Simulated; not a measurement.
Minus the highest occupied eigenvalue as an estimate of the ionisation energy, Cl to Cl16+. The LB94 potential has the -1/r tail that LDA and GGA lack but no energy functional. Calculated with a radial shooting solver on a logarithmic mesh with Libxc functionals: scalar-relativistic Kohn-Sham, LB94 model potential, spin-polarised, spherical densities, finite nucleus; open shells are filled with parallel spins first; Fermi nuclear charge, rms radius 3.3654 fm.

species  configuration     HOMO  -e(HOMO) (eV)  <r> (bohr)  IE, NIST (eV)       kind
Cl        [Ne] 3s2 3p5  3p down         13.356        1.83         12.968       exp.
Cl+       [Ne] 3s2 3p4  3p down         24.484        1.69         23.814       exp.
Cl2+      [Ne] 3s2 3p3    3p up         38.583        1.60           39.8  semi-emp.
Cl3+      [Ne] 3s2 3p2    3p up         52.392        1.51           53.2  semi-emp.
Cl4+      [Ne] 3s2 3p1    3p up         67.288        1.44           67.7  semi-emp.
Cl5+          [Ne] 3s2       3s         97.844        1.30          96.94  semi-emp.
Cl6+          [Ne] 3s1    3s up         116.16        1.25         114.20       exp.
Cl7+              [Ne]       2p         342.63       0.400         348.31       exp.
Cl8+      [He] 2s2 2p5  2p down         395.52       0.387         400.85       exp.
Cl9+      [He] 2s2 2p4  2p down         450.33       0.374          456.7  semi-emp.
Cl10+     [He] 2s2 2p3    2p up         522.25       0.361          530.0  semi-emp.
Cl11+     [He] 2s2 2p2    2p up         584.15       0.350          591.6  semi-emp.
Cl12+     [He] 2s2 2p1    2p up         647.73       0.340          656.3  semi-emp.
Cl13+         [He] 2s2       2s         743.87       0.386          750.2  semi-emp.
Cl14+         [He] 2s1    2s up         806.66       0.380         809.20     theory
Cl15+             [He]       1s         3625.2      0.0900         3658.3     theory
Cl16+              1s1    1s up         3908.1      0.0880         3946.3     theory

Reference values: NIST Atomic Spectra Database (exp. = measured, semi-emp. = semi-empirical, theory = theoretical value adopted there). Open shells are spherical and high-spin; term and fine-structure splittings are not resolved.

Cost: 17 timed runs behind this took 0.03 to 5.6 s of wall time each (median 0.11 s), on one thread (processor not recorded).
